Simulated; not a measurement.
# Nudged elastic band run: CHF2NSi

Input file:

```yaml
crystal:
  periodic: [false, false, false]
  atoms:
    - { symbol: "N", position_ang: [0.367409, -2.329206, 0.730953] }
    - { symbol: C, position_ang: [0.196294, -1.233746, 0.379863] }
    - { symbol: Si, position_ang: [-0.076038, 0.527615, -0.120164] }
    - { symbol: F, position_ang: [-1.42981, 0.573383, -1.022813] }
    - { symbol: F, position_ang: [1.183438, 0.968098, -1.052499] }
    - { symbol: H, position_ang: [-0.199193, 1.429756, 1.03846] }
basis:
  gaussian: { orbitals: cc-pVDZ }
hamiltonian:
  xc: b3lyp
  dispersion: d4
neb:
  order_check: false
  images: 5
  f_tol: 0.05
  max_iterations: 60
  final_atoms:
    - { symbol: "N", position_ang: [0.43766688, -2.51036164, 1.43179202] }
    - { symbol: C, position_ang: [0.00278667, -1.54647058, 0.9590369] }
    - { symbol: Si, position_ang: [-0.21616677, 2.16222311, -1.29947117] }
    - { symbol: F, position_ang: [-1.03956902, 1.05521916, -0.35028782] }
    - { symbol: F, position_ang: [1.25941562, 1.42116619, -1.30445214] }
    - { symbol: H, position_ang: [-0.40203338, -0.64587624, 0.51718221] }
  initial_path:
    images:
      - { positions_ang: [[0.367409, -2.329206, 0.730953], [0.196294, -1.233746, 0.379863], [-0.076038, 0.527615, -0.120164], [-1.42981, 0.573383, -1.022813], [1.183438, 0.968098, -1.052499], [-0.199193, 1.429756, 1.03846]] }
      - { positions_ang: [[0.36185587, -2.23182895, 0.83065965], [0.19714274, -1.13594243, 0.42946191], [-0.04851406, 0.6099992, -0.16143341], [-1.39340576, 0.69172659, -0.99951044], [1.18117233, 0.97192318, -1.15620964], [-0.25615112, 1.03002241, 1.01083194]] }
      - { positions_ang: [[0.35630274, -2.1344519, 0.9303663], [0.19799147, -1.03813886, 0.47906082], [-0.02099012, 0.69238339, -0.20270282], [-1.35700152, 0.81007018, -0.97620788], [1.17890665, 0.97574835, -1.25992028], [-0.31310923, 0.63028883, 0.98320387]] }
      - { positions_ang: [[0.35074961, -2.03707485, 1.03007295], [0.19884021, -0.94033529, 0.52865973], [0.00653382, 0.77476759, -0.24397224], [-1.32059727, 0.92841378, -0.95290532], [1.17664098, 0.97957353, -1.36363093], [-0.37006735, 0.23055524, 0.95557581]] }
      - { positions_ang: [[0.37972204, -2.19483711, 1.16397931], [0.13348903, -1.14238039, 0.67211878], [-0.06769971, 1.23725276, -0.59580522], [-1.22692119, 0.97068224, -0.75203282], [1.20423253, 1.12677108, -1.34390466], [-0.38072269, -0.06158858, 0.80944461]] }
      - { positions_ang: [[0.40869446, -2.35259937, 1.29788566], [0.06813785, -1.34442548, 0.81557784], [-0.14193324, 1.69973793, -0.94763819], [-1.13324511, 1.0129507, -0.55116032], [1.23182407, 1.27396863, -1.3241784], [-0.39137804, -0.35373241, 0.66331341]] }
      - { positions_ang: [[0.43766688, -2.51036164, 1.43179202], [0.00278667, -1.54647058, 0.9590369], [-0.21616677, 2.16222311, -1.29947117], [-1.03956902, 1.05521916, -0.35028782], [1.25941562, 1.42116619, -1.30445214], [-0.40203338, -0.64587624, 0.51718221]] }
```

Launched with:

```bash
$ dft run input.yaml --threads 1 --pin off --max-ram 2048MiB --backend cpu --events-out ev --progress --plain --runs-dir out
```

Output, in part (warnings, iteration lines, the closing report on the highest movable image, with atoms numbered from 0):

```
NEB end point (image 0): max|allowed force component| = 7.641e-3 eV/Å (the criterion of neb.relax_end_points is 1.000e-2)
NEB end point (image 6): max|allowed force component| = 1.039e-3 eV/Å (the criterion of neb.relax_end_points is 1.000e-2)
NEB iter   1: max|band force component| = 4.834e1 eV/Å  barrier→ = 12.0774 eV  barrier← = 10.8213 eV  Δτ_max = 0.2000 Å  (189 SCF iters)
NEB iter   2: max|band force component| = 1.494e1 eV/Å  barrier→ = 4.8677 eV  barrier← = 3.6116 eV  Δτ_max = 0.1927 Å  (178 SCF iters)
NEB iter   3: max|band force component| = 6.408e0 eV/Å  barrier→ = 3.8173 eV  barrier← = 2.5612 eV  Δτ_max = 0.2000 Å  (179 SCF iters)
NEB iter   4: max|band force component| = 2.732e0 eV/Å  barrier→ = 3.2708 eV  barrier← = 2.0147 eV  Δτ_max = 0.1977 Å  (174 SCF iters)
NEB iter   5: max|band force component| = 4.647e0 eV/Å  barrier→ = 3.2294 eV  barrier← = 1.9733 eV  Δτ_max = 0.1019 Å  (169 SCF iters)
NEB iter   6: max|band force component| = 1.838e0 eV/Å  barrier→ = 3.3377 eV  barrier← = 2.0816 eV  Δτ_max = 0.0506 Å  (159 SCF iters)
NEB iter   7: max|band force component| = 1.980e0 eV/Å  barrier→ = 3.3201 eV  barrier← = 2.0640 eV  Δτ_max = 0.0254 Å  (160 SCF iters)
NEB iter   8: max|band force component| = 1.961e0 eV/Å  barrier→ = 3.3161 eV  barrier← = 2.0600 eV  Δτ_max = 0.0510 Å  (158 SCF iters)
NEB iter   9: max|band force component| = 1.747e0 eV/Å  barrier→ = 3.3427 eV  barrier← = 2.0866 eV  Δτ_max = 0.0507 Å  (156 SCF iters)
NEB iter  10: max|band force component| = 1.359e0 eV/Å  barrier→ = 3.3443 eV  barrier← = 2.0882 eV  Δτ_max = 0.0507 Å  (155 SCF iters)
NEB iter  11: max|band force component| = 9.096e-1 eV/Å  barrier→ = 3.3448 eV  barrier← = 2.0887 eV  Δτ_max = 0.1000 Å  (156 SCF iters)
NEB iter  12: max|band force component| = 2.296e0 eV/Å  barrier→ = 3.3883 eV  barrier← = 2.1322 eV  CI = image 2  Δτ_max = 0.2000 Å  (153 SCF iters)
NEB iter  13: max|band force component| = 2.436e0 eV/Å  barrier→ = 3.6974 eV  barrier← = 2.4413 eV  CI = image 2  Δτ_max = 0.2000 Å  (159 SCF iters)
NEB iter  14: max|band force component| = 5.442e-1 eV/Å  barrier→ = 3.6974 eV  barrier← = 2.4412 eV  CI = image 2  Δτ_max = 0.1945 Å  (165 SCF iters)
NEB iter  15: max|band force component| = 1.397e0 eV/Å  barrier→ = 3.6502 eV  barrier← = 2.3941 eV  CI = image 2  Δτ_max = 0.1010 Å  (160 SCF iters)
NEB iter  16: max|band force component| = 4.257e-1 eV/Å  barrier→ = 3.6474 eV  barrier← = 2.3913 eV  CI = image 2  Δτ_max = 0.1460 Å  (156 SCF iters)
NEB iter  17: max|band force component| = 8.099e-1 eV/Å  barrier→ = 3.6394 eV  barrier← = 2.3833 eV  CI = image 2  Δτ_max = 0.0749 Å  (154 SCF iters)
NEB iter  18: max|band force component| = 7.427e-1 eV/Å  barrier→ = 3.6363 eV  barrier← = 2.3802 eV  CI = image 2  Δτ_max = 0.0373 Å  (156 SCF iters)
NEB iter  19: max|band force component| = 3.231e-1 eV/Å  barrier→ = 3.6343 eV  barrier← = 2.3782 eV  CI = image 2  Δτ_max = 0.0374 Å  (158 SCF iters)
NEB iter  20: max|band force component| = 1.883e-1 eV/Å  barrier→ = 3.6335 eV  barrier← = 2.3773 eV  CI = image 2  Δτ_max = 0.0747 Å  (159 SCF iters)
NEB iter  21: max|band force component| = 5.640e-2 eV/Å  barrier→ = 3.6335 eV  barrier← = 2.3774 eV  CI = image 2  Δτ_max = 0.1226 Å  (159 SCF iters)
NEB iter  22: max|band force component| = 5.511e-2 eV/Å  barrier→ = 3.6333 eV  barrier← = 2.3772 eV  CI = image 2  Δτ_max = 0.0460 Å  (152 SCF iters)
NEB iter  23: max|band force component| = 3.516e-2 eV/Å  barrier→ = 3.6333 eV  barrier← = 2.3772 eV  CI = image 2  Δτ_max = 0.0000 Å  (297 SCF iters)
Total energy: -15854.26653499 eV, -582.6335487531 hartree
Atom 0 at     0.248167    -2.066373     1.141601 Å, force    -0.000992    -0.001528     0.002447 eV/Å
Atom 1 at     0.127858    -1.114436     0.463114 Å, force     0.002936     0.004527     0.002100 eV/Å
Atom 2 at    -0.102393     1.047415    -0.253562 Å, force    -0.001183     0.002516    -0.005814 eV/Å
Atom 3 at    -1.432980     0.821899    -1.177744 Å, force    -0.002028     0.002206     0.000548 eV/Å
Atom 4 at     1.171501     1.067036    -1.279381 Å, force     0.000903     0.000309     0.001261 eV/Å
Atom 5 at     0.029947     0.180360     1.059771 Å, force     0.000365    -0.008029    -0.000543 eV/Å
Dipole moment:    -0.054883     0.626564     0.121163 e Å
```

The forces met the threshold. Neighbouring images differ by up to 3.0 eV, so the band resolves the path poorly. A vibrational analysis at the climbing image gives one clearly imaginary mode, 1141i cm⁻¹: a first-order saddle point. The orbitals stay closed-shell, which can raise the energy where a bond breaks towards radicals; this wasn't checked here.

Final band (atoms are numbered from 1 in the order of the input):

```tsv
image	path coordinate (Å)	energy (eV)	C2–Si3 (Å)	Si3–H6 (Å)	C2–H6 (Å)
0	0.00	0.00	1.85	1.47	2.77
1	0.85	0.62	1.87	1.45	2.23
2	1.69	3.63	2.29	1.58	1.43
3	2.57	1.70	3.06	2.32	1.08
4	3.45	1.45	3.84	3.12	1.07
5	4.32	1.28	4.05	3.20	1.08
6	5.20	1.26	4.35	3.35	1.08
```

Run time: 5.5 min on 1 thread of Arm Neoverse V1 (shared host), peak memory 0.15 GiB.
